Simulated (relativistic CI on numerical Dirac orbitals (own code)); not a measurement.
Computed by Dirac-Coulomb-Breit CI, separate exchange-only KLI orbitals for each configuration, model QED (radiative potential, 1s self-energy scaled to tabulated hydrogen-like ionisation energies), unscaled Slater integrals (own radial code, finite nucleus).

Configurations in the expansion (outside the closed core [Ar] 3d10): 4s2.4p6.4d, 4s2.4p6.4f, 4s2.4p5.4d2, 4s2.4p5.4d.4f, 4s.4p6.4d2, 4s.4p6.4d.4f, 4s2.4p6.5s, 4s2.4p6.5p, 4s2.4p6.5d, 4s2.4p5.4d.5s, 4p6.4d2.4f, 4s2.4p6.5f, 4s.4p6.4f.5s, 4s2.4p5.4d.5p, 4s2.4p6.5g, 4s2.4p5.4d.5d, 4s.4p6.4d.5s, 4p6.4d3, 4p5.4d4, 4p5.4d3.4f, 4p6.4d.4f2, 4p6.4f3, 4p5.4d2.4f2, 4p5.4d.4f3, 4p6.4f2.5s, 4s.4p6.4f2, 4s.4p5.4f3, 4s.4p6.4f.5p, 4s.4p5.4f2.5p, 4p6.4f2.5p. Double excitations out of closed p, d and f shells are left out; levels of such configurations are missing from the list, as are those of other unlisted configurations, and high levels can miss mixing partners. These lack a partner that the ground configuration has and come out too high: 4s2.4p5.4d.5s, 4s2.4p5.4d.5p, 4s2.4p5.4d.5d, 4s2.4p6.5d, 4s2.4p6.5f.

At this charge energies of transitions that change n are usually good to better than 1 %, and those within a shell (Δn = 0) to a few per cent.

Outline of the computed level scheme of Lr LXVII. Lowest level of each configuration: 4s2.4p6.4d 2D_3/2 at 0.000 eV; 4s2.4p5.4d2 4D°_3/2 at 263.648 eV; 4s2.4p6.4f 2F°_5/2 at 448.740 eV; 4s2.4p5.4d.4f 4G_5/2 at 672.620 eV.

Some strong electric-dipole decays among the lowest 45 levels: 4s2.4p6.4f 2F°_5/2 → 4s2.4p6.4d 2D_3/2 (5.8e+12 s⁻¹); 4s2.4p5.4d2 2D°_5/2 → 4s2.4p6.4d 2D_5/2 (4.9e+12 s⁻¹); 4s2.4p5.4d2 2P°_1/2 → 4s2.4p6.4d 2D_3/2 (4.2e+12 s⁻¹); 4s2.4p5.4d2 2P°_3/2 → 4s2.4p6.4d 2D_5/2 (3.6e+12 s⁻¹); 4s2.4p5.4d2 2D°_3/2 → 4s2.4p6.4d 2D_3/2 (3.5e+12 s⁻¹); 4s2.4p5.4d.4f 2H_9/2 → 4s2.4p5.4d2 2G°_7/2 (2.6e+12 s⁻¹); 4s2.4p5.4d2 2F°_7/2 → 4s2.4p6.4d 2D_5/2 (2.5e+12 s⁻¹); 4s2.4p5.4d.4f 4G_7/2 → 4s2.4p5.4d2 4F°_5/2 (2.0e+12 s⁻¹).

LS names give the leading component of a level, which can be under half, so a name can repeat, a term be missing and a line seem to break the LS rules.

Time and hardware: the calculation behind this took 15 s on one thread of Arm Neoverse V1. The host was shared, so the time is rough.
